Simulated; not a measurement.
**Ligand exchange: Zr(CH3)4 + HOF → Zr(CH3)3(OH) + CH3F**

Species: Zr(CH3)4, singlet; HOF (hypofluorous acid) `OF`, singlet; Zr(CH3)3(OH), singlet; CH3F (fluoromethane) `CF`, singlet. The partners trade CH3 for OH: Zr–CH3 and F–OH bonds give way to Zr–OH and F–CH3.

Shapes, held fixed at every level: PBE0-D4/def2-TZVP. Flexible molecules stand in one conformer, not always the lowest. Programs: an electronic-structure code. Electronic energies: no zero-point or thermal term.

```json
{"level": "HF/def2-TZVPP", "kind": "Hartree–Fock", "ΔE (kJ/mol)": "-562.0", "less CCSD(T)/def2-TZVPP": "-50.2"}
{"level": "SPW92/def2-TZVPP", "kind": "LDA", "ΔE (kJ/mol)": "-500.4", "less CCSD(T)/def2-TZVPP": "+11.4"}
{"level": "r2SCAN-D4/def2-TZVPP", "kind": "meta-GGA", "ΔE (kJ/mol)": "-500.7", "less CCSD(T)/def2-TZVPP": "+11.1"}
{"level": "B3LYP-D4/def2-TZVPP", "kind": "global hybrid", "ΔE (kJ/mol)": "-505.3", "less CCSD(T)/def2-TZVPP": "+6.5"}
{"level": "PBE0-D4/def2-TZVPP", "kind": "global hybrid", "ΔE (kJ/mol)": "-501.2", "less CCSD(T)/def2-TZVPP": "+10.6"}
{"level": "B2PLYP/def2-TZVPP", "kind": "double hybrid", "ΔE (kJ/mol)": "-519.1", "less CCSD(T)/def2-TZVPP": "-7.3"}
{"level": "MP2/def2-SVP", "kind": "perturbation theory", "ΔE (kJ/mol)": "-545.2", "less CCSD(T)/def2-TZVPP": "-33.4"}
{"level": "CCSD(T)/def2-TZVPP", "kind": "coupled cluster or CI", "ΔE (kJ/mol)": "-511.8", "less CCSD(T)/def2-TZVPP": "0.0"}
```

The highest level, CCSD(T)/def2-TZVPP, gives ΔE = -511.8 kJ/mol; the levels span -562.0 to -500.4. The column of differences is taken from that level and isn't an error. No measured value is set beside it here. For atoms past krypton def2 sets carry core potentials with scalar relativity. Outer-core shells of Zr are correlated, in sets that cover them unevenly.

Run times: 30 timed runs behind this (inputs of 3 to 17 atoms) took 0.25 to 11 s of wall time each (median 1.8 s), on 2 threads of AMD EPYC 7R13 (where recorded), plus one NVIDIA H100 GPU for 14 of the runs. For example: CCSD(T)/def2-SVP single point (4 runs, 3 to 17 atoms), 0.25 to 7 s each on 2 threads, plus one NVIDIA H100 GPU for 2 of the runs; PBE0-D4/def2-TZVP vibrational analysis (2 runs, 3 to 5 atoms), 3.3 to 7.5 s each on 2 threads. This isn't a like-for-like benchmark. Some hosts and some GPUs were shared, and the program was a development build.
